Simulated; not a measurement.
Reactions of CH7FO2Si2 (`C[SiH](F)O[SiH2]O`).

Isolated molecules relaxed with PBE0-D4/def2-TZVP; ΔE leaves out vibrations. CBS: MP2 limit from def2 TZ/QZ plus the TZ coupled-cluster correction, frozen cores. This one scheme is used for every species. Functionals use def2-TZVPP. def2 core potentials past Kr. For I, In outer-core shells are correlated without core-valence functions, which leaves a few kJ/mol of doubt a bond. Each species was taken in one conformer, which may not be the lowest.

| reaction | CCSD(T)/CBS(def2) (kJ/mol) |
| --- | --- |
| `C[SiH](F)O[SiH2]O` + `O[SiH](Cl)Cl` → `O[SiH2]O[SiH](Cl)Cl` + `C[SiH](O)F` | 2 |
| `C[SiH](F)O[SiH2]O` + H–F → `O[SiH2]O[SiH](F)F` + CH₄ | ? |
| `C[SiH](F)O[SiH2]O` + `NC1=C(O)C1` → `C[SiH](O)O[SiH2]O` + `NC1=C(F)C1` | 70 |
| `C[SiH](F)O[SiH2]O` → `C[SiH](O)F` + `O[SiH]` | 317 |
| `C[SiH](F)O[SiH2]O` + H₂ → `O[SiH2]O[SiH2]F` + CH₄ | -11 |
| `C[SiH](F)O[SiH2]O` + `[F][InH][I]` → `O[SiH2]O[SiH2]F` + `[CH3][In]([F])[I]` | 18 |
| `C[SiH](F)O[SiH2]O` + `N[SiH](Cl)Cl` → `C[SiH](F)N[SiH](Cl)Cl` + `O[SiH2]O` | ? |
| `C[SiH](F)O[SiH2]O` + H–F → `O[SiH2]F` + `C[SiH](O)F` | -20 |

**Question.** Fill in the missing values. (An estimate is asked.)

**Answer.** Computed: `C[SiH](F)O[SiH2]O` + H–F → `O[SiH2]O[SiH](F)F` + CH₄: -153.5 kJ/mol; `C[SiH](F)O[SiH2]O` + `N[SiH](Cl)Cl` → `C[SiH](F)N[SiH](Cl)Cl` + `O[SiH2]O`: +54.4 kJ/mol.

Largest T1 diagnostic: 0.016, for `O[SiH]`.

Wall-clock times of runs on species here (2 to 14 atoms): PBE0-D4/def2-TZVPP single point (19 runs), 0.05 to 8.5 s each on 2 to 4 threads, plus one NVIDIA H100 GPU for 4 of the runs; PBE0-D4/def2-TZVP vibrational analysis (13 runs), 0.15 s to 3.5 min each on 2 to 4 threads. They ran on various AMD EPYC, Arm Neoverse and Intel Xeon processors (where recorded). Some hosts and some GPUs were shared, and the program was a development build.
